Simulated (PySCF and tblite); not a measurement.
The numbers below are computed, except where a source is named.
C8H10, numbered as in [CH:1]#[C:2][C@@H:3]1[CH2:4][CH2:5][C@@H:6]2[CH2:7][C@H:8]12.

Search: ETKDG, MMFF94s, GFN2-xTB, 60 starts; geometries at GFN2-xTB. Free energies are PBE0-D3(BJ)/def2-SVP (IEF-PCM, dimethylsulfoxide) single points with GFN2-xTB rigid-rotor and vibrational terms (modes under about 100 cm⁻¹ blended into free rotors). Symmetry numbers and mirror images are counted. Conformers within 3 kcal/mol (GFN2-xTB free energy) were kept, 9 at most. Codes: tblite and PySCF.

Rotational constants are equilibrium values for the commonest isotopes; dipoles come from the energy level named and are polarised by its solvent model.

The 5-ring runs over atoms 3–4–5–6–8.

| conformer | shape | symmetry |
| --- | --- | --- |
| 1 | 5-ring envelope (ring torsions 28, -17, 0, 17, -27°) | C1 |
| 2 | 5-ring envelope (ring torsions -28, 18, -1, -16, 28°) | C1 |

Q: Give the rotational constants and dipole components.

A: 
```
conformer  A (MHz)  B (MHz)  C (MHz)  abs μa (D)  abs μb (D)  abs μc (D)      κ  Ic−Ia−Ib (u Å²)
        1     4108     1712     1412        1.18        0.33        0.35  -0.78            -60.3
        2     3428     1959     1596        1.10        0.39        0.47  -0.60            -88.6
```

Q: Which type of transition is strongest for conformer 1?

A: a-type, since that component is clearly the largest; the top is asymmetric (κ = -0.78).

Run time: the run behind this (18 atoms in its input) took 1.9 min of wall time on one thread of Intel Xeon 6975P-C. The host was shared with other jobs.
